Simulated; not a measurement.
Consider the substitution at a C–Si bond: `C[SiH](Cl)Cl` + `NBF` → `CNBF` + `Cl[SiH2]Cl`.

Calculated with an electronic-structure code (gas phase, PBE0-D4/def2-TZVP geometries, no zero-point term in ΔE). CCSD(T)/CBS adds triple-zeta CCSD(T) − MP2 to the extrapolated MP2 energy (def2 sets, frozen cores). This one scheme is used for every species. DFT in def2-TZVPP. Each species was taken in one conformer, which may not be the lowest.

CCSD(T)/CBS gives +0.94 eV.

Task: Another level gave +0.94 eV. Which?
A. revPBE/def2-TZVPP
B. B97M-V/def2-TZVPP
C. HF/def2-TZVPP
D. PBE0-D4/def2-TZVPP

Result: D. PBE0-D4 0.94, B97M-V 0.99, revPBE 0.89, HF/def2-TZVPP 0.83 eV.

Largest T1 diagnostic among the species: 0.012.

The D4 term adds +0.04 eV with B3LYP and +0.02 eV with PBE0; it sums over pairs of atoms, weighted by their polarisabilities, and B3LYP, whose exchange is more repulsive, gets the larger term. At CCSD(T), def2-SVP lies −0.20 eV from the extrapolated value and def2-TZVPP −0.03 eV. Leaving LDA and LC-ωPBE aside and taking each functional with its dispersion term where it has one, the values, not all of them listed here, spread over 0.09 eV, from BLYP-D4 to B97M-V.

B3LYP here is the variant with VWN-RPA as its local correlation; programs differ in this.

CCSD(T)/CBS has its own doubt, a few kJ/mol and more with outer-core shells, so smaller differences from it don't rank the levels.

Wall-clock times of runs on species here (5 to 9 atoms): BLYP-D4/def2-TZVPP single point (4 runs), 0.4 to 2.4 s each; LC-wPBE/def2-TZVPP single point, 2 s; B97M-V/def2-TZVPP single point (4 runs), 1.1 to 8.5 s each; PBE0-D4/def2-TZVP vibrational analysis (4 runs), 11 s to 1.9 min each. They ran on 2 threads of AMD EPYC 7R13 (where recorded). Some hosts were shared, and the program was a development build.
